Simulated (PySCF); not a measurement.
Species: C₄H₁₀SSi.
Numbering: `[CH3:1][CH2:2][S:3][C@H:4]1[CH2:5][SiH2:6]1`

Probes without a nucleus sit at each ring's centroid and 1 Å off its mean plane on both sides; NICS is minus the shielding there, NICSzz its component along the normal. Level: GIAO PBE0/pcSseg-1 (PySCF, non-relativistic, gas phase) on the GFN2-xTB geometry, one conformer.

Ring bond lengths (Å), with Mayer bond orders in brackets: C4–C5 1.533 (0.85), C5–Si6 1.883 (0.96), Si6–C4 1.896 (0.89).

**Question.** What do the NICS probes read (ppm)?

**Answer.** 
```
     ring                                              type  NICS(0)  NICS(1), two faces  NICS(1)zz, two faces  rms pucker (Å)  centre to ring atoms, mean (Å)
C4–C5–Si6  3-membered ring with Si; formal bonds all single    -27.4         -7.6 / -8.6         -14.5 / -18.0            0.00                            1.02
```

**Question.** What do they say, and how far can they be read as aromaticity?

**Answer.** 
- C4–C5–Si6: mean NICS(1)zz -16.3 ppm, shielded. C4, C5, Si6 have four or more neighbours, so the value isn't read as a sign of a π ring current. The two faces differ by 3.5 ppm, so no symmetry operation interchanges them. NICS(0) lies 19 ppm below the mean NICS(1).

**Question.** At the second NICS(1) probe listed for ring C4–C5–Si6, 1 Å off the ring, what do the in-plane components average?

**Answer.** The isotropic value is a third of the trace: (3 × -8.6 − (-18.0))/2 = -3.9 ppm.

**Question.** Give the inner angles of the rings and the Hirshfeld charges of the ring atoms.

**Answer.** 
- C4–C5–Si6: C4 65.6° (-0.127 e), C5 66.5° (-0.174 e), Si6 47.9° (+0.307 e); sum 180.0° against 180° for a flat convex ring.

Shape of the structure used: `[CH3:1][CH2:2][S:3][C@H:4]1[CH2:5][SiH2:6]1`: C1–C2–S3–C4 -81°, C2–S3–C4–C5 -77°.

Cost: the PBE0/pcSseg-1 NMR shielding run behind this (16 atoms in its input) took 41 s of wall time on one thread of Arm Neoverse N1, with a peak memory of 0.81 GiB. The host was shared, so the time is rough.
